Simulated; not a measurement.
Reactions of C3H9BS (`CCCBS`).

Calculated with an electronic-structure code (gas phase, PBE0-D4/def2-TZVP geometries, no zero-point term in ΔE). CCSD(T)/CBS adds triple-zeta CCSD(T) − MP2 to the extrapolated MP2 energy (def2 sets, frozen cores). This one scheme is used for every species. Elements past krypton have def2 core potentials. For In, Te outer-core shells are correlated without core-valence functions, which leaves a few kJ/mol of doubt a bond. One conformer a species, not always the lowest.

(1) Order these by ΔE at CCSD(T)/CBS, lowest first. (Estimate.)
A. `CCCBS` + `[CH3][In]([OH])[F]` → `C[O][In]([CH3])[F]` + `CCBS`
B. `CCCBS` + `CC[TeH]` → `CC[Te]C` + `CCBS`
C. `CCCBS` + `CCC#CCC` → `CCBS` + `CCC#CCCC`

Largest T1 diagnostic: 0.016, for `[CH3][In]([OH])[F]`.

Answers

(1) B (-9.3 kJ/mol), C (+0.4 kJ/mol), A (+57.8 kJ/mol).

Wall-clock times of runs on species here: PBE0-D4/def2-TZVP vibrational analysis (6 runs), 2 to 4.3 min each. They ran on 2 to 4 threads of AMD EPYC 7R13 or Arm Neoverse V2 (where recorded), plus one NVIDIA H100 GPU for one of the runs. Some shared hosts and GPUs; development build.
